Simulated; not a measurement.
The numbers below are computed, except where a source is named.
Problem. These are the eigenvalues of the occupied orbitals of an atom or ion with whole-number occupations (eV). Code: a radial shooting solver on a logarithmic mesh with Libxc functionals. Model: scalar-relativistic Kohn-Sham, LDA (Slater exchange, Perdew-Wang correlation), spin-polarised, spherical densities, point nucleus.

1s down: -116031.9
1s up: -116031.9
2s up: -21702.17
2s down: -21702.16
2p up: -18025.81
2p down: -18025.80
3s up: -5484.587
3s down: -5484.336
3p up: -4464.749
3p down: -4464.490
3d up: -3581.825
3d down: -3581.618
4s up: -1402.243
4s down: -1402.052
4p up: -1069.233
4p down: -1069.057
4d up: -734.9909
4d down: -734.7997
4f up: -380.4697
4f down: -380.1996
5s up: -318.0911
5s down: -317.1980
5p up: -215.0092
5p down: -213.8533
5d up: -107.0032
5d down: -105.5658
6s up: -56.2207
6s down: -54.6681
6p up: -31.2506
6p down: -30.0208
5f up: -11.4737
7s up: -10.2694
7s down: -9.9932

Which element is it, and in what charge state? The configuration may be excited. Open shells, if any, are filled with parallel spins first.

Solution. Z = 92, uranium, charge +1: U+ in [Rn] 5f3 7s2. The list shows which subshells hold electrons but not how many an open one holds; the 1s level, -4264.1 hartree, gives Z - s = 92.3 by -(Z - s)^2/2, which with screening and relativity narrows Z to a few neighbours, and the depths of the outer levels then fix element, charge and occupations together.

Cost: the run behind this took 0.36 s of wall time on one thread (processor not recorded).
